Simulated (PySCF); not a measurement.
PySCF input (TPSSh/def2-TZVPD):

```python
from pyscf import gto, scf, dft

mol = gto.M(
    atom='''
    Si    0.02140107    1.02022011    0.84664514
    H    -0.40794717    1.93007904   -0.32552620
    Si    0.00549076   -0.85528764   -0.60906971
    H     0.94334175   -0.85267924   -1.79613590
    H    -1.29793525   -1.23844494   -1.27462855
    H     0.38605502   -2.14800945    0.07023460
    ''',
    basis='def2-tzvpd',
    charge=-1,
    spin=1,
    verbose=4,
)

mf = dft.UKS(mol, xc='tpssh').density_fit(auxbasis='def2-universal-jkfit')
mf.grids.level = 3
mf.conv_tol = 1e-9
mf.max_cycle = 100
mf.max_memory = 1500
mf.kernel()
if not mf.converged:
    mf = mf.newton()
    mf.kernel(mf.make_rdm1())
for _ in range(2):
    mo, _, stable, _ = mf.stability(return_status=True)
    if stable:
        break
    mf.kernel(mf.make_rdm1(mo, mf.mo_occ))
mf.analyze()
```

Part of the output, from the last SCF cycle to orbital 104 of 122:

```
Extra cycle  E= -581.425530630734  delta_E= -1.59e-11  |g|= 3.17e-06  |ddm|= 1.55e-05
converged SCF energy = -581.425530630734  <S^2> = 0.75880001  2S+1 = 2.0087807
uhf_internal: lowest eigs of H = [0.13930807 0.19829676 0.21752156]
<class 'pyscf.df.df_jk.DFUKS'> wavefunction is stable in the internal stability analysis
**** SCF Summaries ****
Total Energy =                        -581.425530630734443
Nuclear Repulsion Energy =              73.574253085230254
One-electron Energy =                 -957.956368471317887
Two-electron Energy =                  302.956584755353163
Two-electron Coulomb Energy =          346.447902055551992
DFT Exchange-Correlation Energy =      -43.491317300198830
HOMO-LUMO gap [eV] =                     2.115142099429832
**** MO energy ****
                             alpha | beta                alpha | beta
MO #1   energy= -65.7882955210322  | -65.7884206331595  occ= 1 | 1
MO #2   energy= -65.7612985680278  | -65.7586906113614  occ= 1 | 1
MO #3   energy= -5.01941730554939  | -5.0195033448941   occ= 1 | 1
MO #4   energy= -4.9899403399797   | -4.9873288938977   occ= 1 | 1
MO #5   energy= -3.36691105515044  | -3.36700090787098  occ= 1 | 1
MO #6   energy= -3.36688037957092  | -3.36690414428649  occ= 1 | 1
MO #7   energy= -3.36465974618223  | -3.36484680159323  occ= 1 | 1
MO #8   energy= -3.34076174041749  | -3.33488905942578  occ= 1 | 1
MO #9   energy= -3.3364029275774   | -3.33286049700459  occ= 1 | 1
MO #10  energy= -3.33421707002827  | -3.33222692616901  occ= 1 | 1
MO #11  energy= -0.342326902127464 | -0.337754707053463 occ= 1 | 1
MO #12  energy= -0.253489403363483 | -0.235468159912628 occ= 1 | 1
MO #13  energy= -0.153892226762243 | -0.152417398267489 occ= 1 | 1
MO #14  energy= -0.153164318290901 | -0.148799763297668 occ= 1 | 1
MO #15  energy= -0.0855884425978051 | -0.0799576622425793 occ= 1 | 1
MO #16  energy= -0.02597693643105  | -0.015725410348379 occ= 1 | 1
MO #17  energy= 0.0180938596476921 | 0.0958238987524709 occ= 1 | 0
MO #18  energy= 0.13805230346766   | 0.140371432985381  occ= 0 | 0
MO #19  energy= 0.151555987344244  | 0.155364984905336  occ= 0 | 0
MO #20  energy= 0.183442029564339  | 0.185646995534212  occ= 0 | 0
MO #21  energy= 0.184023411840874  | 0.191597165219446  occ= 0 | 0
MO #22  energy= 0.190864974532102  | 0.193975566479079  occ= 0 | 0
MO #23  energy= 0.207112403608155  | 0.208210774065097  occ= 0 | 0
MO #24  energy= 0.211896156667231  | 0.214509026791632  occ= 0 | 0
MO #25  energy= 0.213348683696809  | 0.215070605705188  occ= 0 | 0
MO #26  energy= 0.226577281532812  | 0.233075645191079  occ= 0 | 0
MO #27  energy= 0.227151634786507  | 0.237960055988316  occ= 0 | 0
MO #28  energy= 0.237789142257654  | 0.244363525103034  occ= 0 | 0
MO #29  energy= 0.254696158186431  | 0.257273833930793  occ= 0 | 0
MO #30  energy= 0.257969920288913  | 0.267020138970939  occ= 0 | 0
MO #31  energy= 0.265463934513626  | 0.271230458085842  occ= 0 | 0
MO #32  energy= 0.268868644466878  | 0.284733266571024  occ= 0 | 0
MO #33  energy= 0.309502296042337  | 0.310786355350327  occ= 0 | 0
MO #34  energy= 0.313894339396304  | 0.321531409298918  occ= 0 | 0
MO #35  energy= 0.323823417746651  | 0.326156934737225  occ= 0 | 0
MO #36  energy= 0.328840483739145  | 0.334696027093525  occ= 0 | 0
MO #37  energy= 0.372051041429635  | 0.376066894326363  occ= 0 | 0
MO #38  energy= 0.375471769543895  | 0.379119467308164  occ= 0 | 0
MO #39  energy= 0.37569394364597   | 0.379887811034859  occ= 0 | 0
MO #40  energy= 0.388861239053004  | 0.393134947672192  occ= 0 | 0
MO #41  energy= 0.392689412735067  | 0.396787403473583  occ= 0 | 0
MO #42  energy= 0.411862223887816  | 0.414003952977907  occ= 0 | 0
MO #43  energy= 0.416062434477955  | 0.423605236080759  occ= 0 | 0
MO #44  energy= 0.4293047768583    | 0.436957478580908  occ= 0 | 0
MO #45  energy= 0.453936421968542  | 0.459360441154077  occ= 0 | 0
MO #46  energy= 0.46449981184201   | 0.471150251854185  occ= 0 | 0
MO #47  energy= 0.468928254962613  | 0.482692935164449  occ= 0 | 0
MO #48  energy= 0.498417081912766  | 0.510810716978191  occ= 0 | 0
MO #49  energy= 0.510655592810893  | 0.520464161549907  occ= 0 | 0
MO #50  energy= 0.515112264505002  | 0.534011104646088  occ= 0 | 0
MO #51  energy= 0.532187042367745  | 0.543981409702473  occ= 0 | 0
MO #52  energy= 0.539244861867877  | 0.552944820693902  occ= 0 | 0
MO #53  energy= 0.549276277041222  | 0.554092975721157  occ= 0 | 0
MO #54  energy= 0.569411065011563  | 0.571729208259984  occ= 0 | 0
MO #55  energy= 0.572712624605208  | 0.577219467784793  occ= 0 | 0
MO #56  energy= 0.575666927832568  | 0.577253884588302  occ= 0 | 0
MO #57  energy= 0.611348591372305  | 0.618901759510229  occ= 0 | 0
MO #58  energy= 0.6180059474832    | 0.62395488599298   occ= 0 | 0
MO #59  energy= 0.624904863495031  | 0.63152212223971   occ= 0 | 0
MO #60  energy= 0.659556641976251  | 0.665645516763986  occ= 0 | 0
MO #61  energy= 0.661145101470832  | 0.673888665521892  occ= 0 | 0
MO #62  energy= 0.682754892814925  | 0.685884600811733  occ= 0 | 0
MO #63  energy= 0.729810962413898  | 0.738733931751048  occ= 0 | 0
MO #64  energy= 0.778244580843401  | 0.787738250051984  occ= 0 | 0
MO #65  energy= 0.830716591577925  | 0.836971203496203  occ= 0 | 0
MO #66  energy= 0.856771297552715  | 0.866454737940552  occ= 0 | 0
MO #67  energy= 0.867355079454406  | 0.873622877673032  occ= 0 | 0
MO #68  energy= 0.892488255780327  | 0.896308148643886  occ= 0 | 0
MO #69  energy= 1.13358879749767   | 1.152033809826     occ= 0 | 0
MO #70  energy= 1.15126410800943   | 1.15996261811639   occ= 0 | 0
MO #71  energy= 1.15369987786166   | 1.16632337692461   occ= 0 | 0
MO #72  energy= 1.18273259961131   | 1.18794531387008   occ= 0 | 0
MO #73  energy= 1.21241132590745   | 1.23071385132754   occ= 0 | 0
MO #74  energy= 1.22519820615658   | 1.2427237258898    occ= 0 | 0
MO #75  energy= 1.23344006718032   | 1.2592408258907    occ= 0 | 0
MO #76  energy= 1.2684094591568    | 1.2798313724054    occ= 0 | 0
MO #77  energy= 1.26974295457463   | 1.281855848735     occ= 0 | 0
MO #78  energy= 1.2945380675894    | 1.3110522953506    occ= 0 | 0
MO #79  energy= 1.30039535195896   | 1.3177386398525    occ= 0 | 0
MO #80  energy= 1.31870271482817   | 1.3284111063789    occ= 0 | 0
MO #81  energy= 1.34306371827152   | 1.35151176601478   occ= 0 | 0
MO #82  energy= 1.3494079924547    | 1.35399057674746   occ= 0 | 0
MO #83  energy= 1.35205947224908   | 1.35812820080057   occ= 0 | 0
MO #84  energy= 1.35922218705557   | 1.37885049748014   occ= 0 | 0
MO #85  energy= 1.39664019101469   | 1.40669988641811   occ= 0 | 0
MO #86  energy= 1.42025971022102   | 1.43385602963024   occ= 0 | 0
MO #87  energy= 1.43493217391237   | 1.44777531859132   occ= 0 | 0
MO #88  energy= 1.4381215802684    | 1.44963745272918   occ= 0 | 0
MO #89  energy= 1.50376147466717   | 1.51985000089175   occ= 0 | 0
MO #90  energy= 1.52087132963028   | 1.53956898695935   occ= 0 | 0
MO #91  energy= 1.58100912154444   | 1.58882272406363   occ= 0 | 0
MO #92  energy= 1.68702425582238   | 1.6990140940756    occ= 0 | 0
MO #93  energy= 1.71451106696047   | 1.71777691127678   occ= 0 | 0
MO #94  energy= 1.71515325000413   | 1.71935666427343   occ= 0 | 0
MO #95  energy= 1.79381713709772   | 1.81136407557637   occ= 0 | 0
MO #96  energy= 1.79971709378592   | 1.8129154763163    occ= 0 | 0
MO #97  energy= 1.88445755332338   | 1.89977466765908   occ= 0 | 0
MO #98  energy= 2.08833939486491   | 2.09471841484795   occ= 0 | 0
MO #99  energy= 2.1051769475527    | 2.11291113553551   occ= 0 | 0
MO #100 energy= 2.12865061010473   | 2.13549827953549   occ= 0 | 0
MO #101 energy= 2.12885040059397   | 2.13686306482412   occ= 0 | 0
MO #102 energy= 2.15156039940034   | 2.15674950101789   occ= 0 | 0
MO #103 energy= 2.18895652295353   | 2.19375524912368   occ= 0 | 0
MO #104 energy= 2.2087263869442    | 2.21637194184368   occ= 0 | 0
```
